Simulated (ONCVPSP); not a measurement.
**Logarithmic derivatives: berkelium, ONCV**

berkelium (Bk), optimised norm-conserving Vanderbilt (ONCV), made with ONCVPSP 4.0.1 (LDA (Perdew-Zunger), scalar-relativistic). Core [Xe] 4f14 5d10, reference 5f8 6s2 6p6 6d1 7s2. Waves: 6s+7s: rc 2.00 bohr, ncon 4, nbas 8, qcut 5.7 1/bohr, 2 projectors; 6p: rc 2.00 bohr, ncon 4, nbas 7, qcut 6.1 1/bohr, 2 projectors, debl 3.4 Ha; 6d: rc 4.00 bohr, ncon 5, nbas 10, qcut 3.1 1/bohr, 2 projectors, debl 1.3 Ha; 5f: rc 1.25 bohr, ncon 4, nbas 8, qcut 14.3 1/bohr, 2 projectors, debl 0.9 Ha. Local part: polynomial inside 1.00 bohr (lpopt 5, dvloc0 2 Ha). Core correction: Teter function fitted to the true core (icmod 2), fcfact 0.55.

The phase is arctan(r·R′/R) of the radial function R(r), unwrapped; energies in Ha, scanned from -4 to 5 Ha. A pole is an energy at which the radial function vanishes at the test radius. The pseudo phase is shifted by a multiple of π to meet the all-electron one at the reference energy, and phase errors are pseudo minus all-electron; the curves can meet again beyond the range given. Levels narrower than the energy grid can be missing from the lists of poles. Where the grid stepped over a known ghost or core level, its pole and its step of π were put in at the level’s energy.

For each channel, where are the poles, and over which energies does the pseudopotential scatter like the atom?

```json
{"channel": "s", "radius (bohr)": "2.03", "reference energy (Ha)": "-0.18", "poles, all-electron": "-1.76", "poles, pseudo": "-1.76, 4.86", "unbroken range about the reference energy with phases within 0.05 rad": "the whole range", "phase error 1 Ha above the reference energy (rad)": "-0.002"}
{"channel": "p", "radius (bohr)": "2.03", "reference energy (Ha)": "-0.98", "poles, all-electron": "-0.06", "poles, pseudo": "-2.13, -0.06", "unbroken range about the reference energy with phases within 0.05 rad": "above -2.1", "phase error 1 Ha above the reference energy (rad)": "+0.000"}
{"channel": "d", "radius (bohr)": "4.07", "reference energy (Ha)": "-0.08", "poles, all-electron": "0.04, 1.37, 3.55", "poles, pseudo": "-0.93, 0.04, 1.37, 3.95", "unbroken range about the reference energy with phases within 0.05 rad": "-0.9 to 2.0", "phase error 1 Ha above the reference energy (rad)": "+0.001"}
{"channel": "f", "radius (bohr)": "1.27", "reference energy (Ha)": "-0.28", "poles, all-electron": "1.82", "poles, pseudo": "1.82", "unbroken range about the reference energy with phases within 0.05 rad": "the whole range", "phase error 1 Ha above the reference energy (rad)": "-0.000"}
```

Note: ghosts flagged at negative energy: s at -315.8 eV, p at -57.9 eV, d at -25.3 eV; no localised positive-energy state flagged. A true bound ghost makes a file unfit for plane-wave use.

Phases in the s channel:

```csv
E (Ha),all-electron,pseudo
-3.98,1.262,1.262
-3.74,1.229,1.229
-3.50,1.183,1.183
-3.26,1.111,1.111
-3.02,0.979,0.979
-2.78,0.668,0.668
-2.54,-0.224,-0.224
-2.30,-1.104,-1.104
-2.06,-1.412,-1.412
-1.82,-1.548,-1.548
-1.58,-1.629,-1.629
-1.34,-1.687,-1.687
-1.10,-1.736,-1.736
-0.86,-1.782,-1.782
-0.62,-1.831,-1.831
-0.38,-1.886,-1.886
-0.14,-1.955,-1.955
0.10,-2.045,-2.045
0.34,-2.175,-2.176
0.58,-2.377,-2.378
0.82,-2.703,-2.705
1.06,-3.174,-3.178
1.30,-3.648,-3.654
1.54,-3.978,-3.984
1.78,-4.181,-4.186
2.02,-4.311,-4.315
2.26,-4.398,-4.402
2.50,-4.460,-4.465
2.74,-4.508,-4.512
2.98,-4.545,-4.550
3.22,-4.574,-4.580
3.46,-4.600,-4.606
3.70,-4.621,-4.628
3.94,-4.640,-4.648
4.18,-4.656,-4.666
4.42,-4.671,-4.683
4.66,-4.685,-4.699
4.90,-4.698,-4.715
```

The ONCVPSP run behind this took 5.4 s on one thread (processor not recorded).
